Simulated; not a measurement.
Relaxation of CH6BrNOSn (11 atoms, charge 0, multiplicity 1), to a largest force component of 0.015 eV/Å in at most 40 steps.

Method: RKS PBE/def2-mTZVP.

```xyz
11
Properties=species:S:1:pos:R:3
C -1.294 0.873 -0.441
Sn 0.317 -0.164 0.359
N 1.247 -1.179 -1.165
O -0.254 -1.437 1.715
Br 1.927 1.451 1.413
H -0.978 1.654 -1.215
H -1.831 1.470 0.365
H -2.011 0.223 -0.932
H 0.695 -0.959 -2.010
H 1.028 -2.226 -0.968
H -0.813 -0.886 2.404
```

Question: Where does it end, and by what steps?

Answer: It did not converge within its limit. The force dipped under the threshold on the way, but the program's further checks kept it going. After 39 steps the energy has fallen by 0.551 eV; H9 moved furthest, 1.79 Å.

```tsv
step	energy less start (eV)	largest force component (eV/Å)	accepted
0	0.0000	2.737	yes
2	-0.3765	1.647	yes
4	-0.4736	0.254	yes
6	-0.4825	0.104	yes
8	-0.4870	0.070	yes
10	-0.4909	0.209	yes
12	-0.5014	0.105	yes
14	-0.5101	0.066	yes
16	-0.5256	0.100	yes
18	-0.5365	0.035	yes
20	-0.5405	0.031	yes
22	-0.5446	0.091	yes
24	-0.5467	0.095	yes
26	-0.5478	0.072	yes
28	-0.5484	0.016	yes
30	-0.5484	0.005	yes
32	-0.5486	0.146	no
34	-0.5491	0.077	yes
36	-0.5496	0.039	yes
38	-0.5501	0.056	yes
39	-0.5506	0.063	yes
```

```xyz
11
Properties=species:S:1:pos:R:3
C -1.408 1.232 -0.517
Sn 0.037 -0.163 0.235
N 0.902 -1.337 -1.219
O -0.908 -1.417 1.482
Br 1.845 1.069 1.545
H -1.021 1.707 -1.426
H -1.605 1.992 0.248
H -2.330 0.685 -0.748
H 1.016 -2.292 -0.858
H 1.843 -1.003 -1.458
H -0.339 -1.653 2.242
```

Run time: 110 s on 2 threads of AMD EPYC 9B14 (Zen 4), on a shared host, peak memory 0.24 GiB.
